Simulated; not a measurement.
Reaction (substitution at a C–Si bond): `C[Si](C)(N)Cl` + `NC(N)=O` → `CNC(N)=O` + `C[SiH](N)Cl`

Calculated with an electronic-structure code (gas phase, PBE0-D4/def2-TZVP geometries, no zero-point term in ΔE). CCSD(T)/CBS adds triple-zeta CCSD(T) − MP2 to the extrapolated MP2 energy (def2 sets, frozen cores). One conformer a species, not always the lowest.

`C[Si](C)(N)Cl`:

Cartesian coordinates in Å:
```
C 0.208 -1.706 0.073
Si -0.210 0.088 0.302
C -0.589 0.996 -1.272
N 1.095 0.865 1.089
Cl -1.969 0.133 1.433
H 1.090 -1.815 -0.563
H -0.625 -2.238 -0.390
H 0.414 -2.183 1.034
H 0.269 0.965 -1.948
H -0.831 2.042 -1.070
H -1.448 0.549 -1.776
H 1.086 1.868 1.189
H 1.509 0.436 1.901
```

`NC(N)=O`:

Z-matrix (Å, degrees):
```
N
C 1 1.376
H 1 1.006 2 113.4
H 1 1.006 2 118.4 3 139.5
N 2 1.376 1 114.1 3 -167.5
O 2 1.211 1 123.0 3 12.5
H 5 1.006 2 113.4 1 -167.5
H 5 1.006 2 118.4 1 -28.0
```

`CNC(N)=O`:

```xyz
11

C     0.933   -0.779    1.134
N     0.550    0.015   -0.007
C    -0.775    0.244   -0.262
N    -1.017    0.846   -1.482
O    -1.667   -0.063    0.502
H     0.235   -0.572    1.943
H     0.904   -1.855    0.930
H     1.940   -0.504    1.453
H     1.172    0.011   -0.798
H    -1.960    1.189   -1.565
H    -0.315    1.468   -1.847
```

`C[SiH](N)Cl`:

Cartesian coordinates in Å:
```
C 0.634 -0.807 0.966
Si -0.603 -0.072 -0.203
N 0.181 0.975 -1.297
Cl -2.053 0.863 0.962
H 0.140 -1.466 1.683
H 1.383 -1.382 0.416
H 1.144 -0.023 1.531
H -1.343 -1.074 -1.002
H 0.836 1.661 -0.957
H -0.320 1.326 -2.098
```

```
        species  CCSD(T)/CBS(def2) energy (Eh)
`C[Si](C)(N)Cl`                     -884.60739
      `NC(N)=O`                     -225.06129
     `CNC(N)=O`                     -264.31214
  `C[SiH](N)Cl`                     -845.32705
```

(1) Work out ΔE.

Largest T1 diagnostic among the species: 0.014.

## Answers

(1) ΔE = (-264.31214) + (-845.32705) − (-884.60739) − (-225.06129) = 0.02949 Eh = +0.80 eV.

In def2-TZVPP, CCSD(T) changes the Hartree–Fock value by +0.08 eV (the triples alone add +0.01 eV) and MP2 changes it by +0.12 eV. The D4 term adds +0.04 eV with B3LYP and +0.02 eV with PBE0; it sums over pairs of atoms, weighted by their polarisabilities, and B3LYP, whose exchange is more repulsive, gets the larger term.

B3LYP here is the variant with VWN-RPA as its local correlation; programs differ in this.

Wall-clock times of runs on species here (8 to 13 atoms): PBE0-D4/def2-TZVPP single point (4 runs), 1.3 to 4.5 s each on 2 to 4 threads; PBE0-D4/def2-TZVP relaxation (4 runs), 11 to 53 s each on 2 to 4 threads, plus one NVIDIA H100 GPU for one of the runs; CCSD(T)/def2-TZVPP single point (4 runs), 6 s to 5.5 min each on 2 to 4 threads, plus one NVIDIA H100 GPU for one of the runs; PBE0-D4/def2-TZVP vibrational analysis (3 runs), 42 s to 4.1 min each on 2 to 4 threads, plus one NVIDIA H100 GPU for one of the runs. They ran on AMD EPYC 7R13 or Arm Neoverse V1. The hosts and some GPUs were shared with other jobs. The program was a development build.
